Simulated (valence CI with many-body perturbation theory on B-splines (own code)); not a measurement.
Values are calculated unless marked as measured or tabulated.
# Ladder of approximations for Cm⁵⁵⁺

Method: relativistic CI+MBPT: five valence electrons over a frozen Dirac-Fock core [Kr], a basis of 7 s, 7 p, 8 d, 6 f, 4 g, 1 h functions for each j, with the one-electron correlation potential Σ1, the two-electron term Σ2, the three-electron term Σ3, Breit, model QED; selected CI, second order for the rest (own B-spline code, finite nucleus).

No measured spectrum was set against this ion. As an estimate, large intervals hold to a few tenths of a per cent, small ones and those within an open d or f shell to about a per cent. The list stops below the first excitations out of the core. Only levels of the ground parity were solved; by the run's estimate the other parity begins above the list, which can be wrong where configurations are misplaced.

Each rung adds one term. CI alone is the Dirac-Coulomb CI over the frozen core; QED comes last and gives the full result, which names the levels. Energies are above (4d3/2^4 4d5/2) J=5/2 on the same rung, in cm⁻¹.

Levels are named by their leading jj configuration (3d3/2^4 stands for four electrons in 3d with j = 3/2), which in mixed levels can hold well under half, so a name can repeat and another be missing. Letters in brackets count levels of one name in rising energy.

| Level | CI alone |
| --- | --- |
| (4d3/2^3 4d5/2^2) J=5/2 [a] | 517144 |
| (4d3/2^3 4d5/2^2) J=7/2 [a] | 573330 |
| (4d3/2^3 4d5/2^2) J=3/2 [a] | 578503 |
| (4d3/2^3 4d5/2^2) J=11/2 | 588814 |
| (4d3/2^3 4d5/2^2) J=9/2 | 610258 |
| (4d3/2^3 4d5/2^2) J=5/2 [b] | 625618 |
| (4d3/2^3 4d5/2^2) J=7/2 [b] | 645751 |
| (4d3/2^3 4d5/2^2) J=1/2 | 644718 |
| (4d3/2^3 4d5/2^2) J=3/2 [b] | 726174 |
| (4d3/2^2 4d5/2^3) J=5/2 [a] | 1081020 |
| (4d3/2^2 4d5/2^3) J=7/2 [a] | 1128050 |
| (4d3/2^2 4d5/2^3) J=11/2 | 1138560 |
| (4d3/2^2 4d5/2^3) J=9/2 [a] | 1143770 |
| (4d3/2^2 4d5/2^3) J=1/2 [a] | 1157900 |
| (4d3/2^2 4d5/2^3) J=13/2 | 1170150 |
| (4d3/2^2 4d5/2^3) J=3/2 [a] | 1164510 |

(1) What do these energies become with core correlation, Breit and QED?

(2) How does the ionisation energy move along the ladder, and which term matters most?

## Answers

(1) (4d3/2^3 4d5/2^2) J=5/2 [a] 514674 (-2470); (4d3/2^3 4d5/2^2) J=7/2 [a] 566081 (-7250); (4d3/2^3 4d5/2^2) J=3/2 [a] 574230 (-4274); (4d3/2^3 4d5/2^2) J=11/2 576707 (-12107); (4d3/2^3 4d5/2^2) J=9/2 599563 (-10695); (4d3/2^3 4d5/2^2) J=5/2 [b] 616984 (-8635); (4d3/2^3 4d5/2^2) J=7/2 [b] 634740 (-11010); (4d3/2^3 4d5/2^2) J=1/2 637381 (-7337); (4d3/2^3 4d5/2^2) J=3/2 [b] 719476 (-6698); (4d3/2^2 4d5/2^3) J=5/2 [a] 1074310 (-6705); (4d3/2^2 4d5/2^3) J=7/2 [a] 1116490 (-11557); (4d3/2^2 4d5/2^3) J=11/2 1122520 (-16048); (4d3/2^2 4d5/2^3) J=9/2 [a] 1129330 (-14440); (4d3/2^2 4d5/2^3) J=1/2 [a] 1148100 (-9799); (4d3/2^2 4d5/2^3) J=13/2 1149380 (-20778); (4d3/2^2 4d5/2^3) J=3/2 [a] 1157230 (-7288).

(2) CI alone 3356.7, + Σ1 3359.6, + Σ2 3363.5, + Σ3 3363.5, + Breit 3361.6, + QED 3361.6 eV. The largest step is Σ2, 3.9 eV. NIST lists 3360 ± 5 eV (theoretical).

Time and hardware: the calculation behind this took 5.8 min of wall time on one thread of Intel Xeon Platinum 8259CL (Skylake/Cascade Lake). The host was shared with other jobs, which can slow a run.
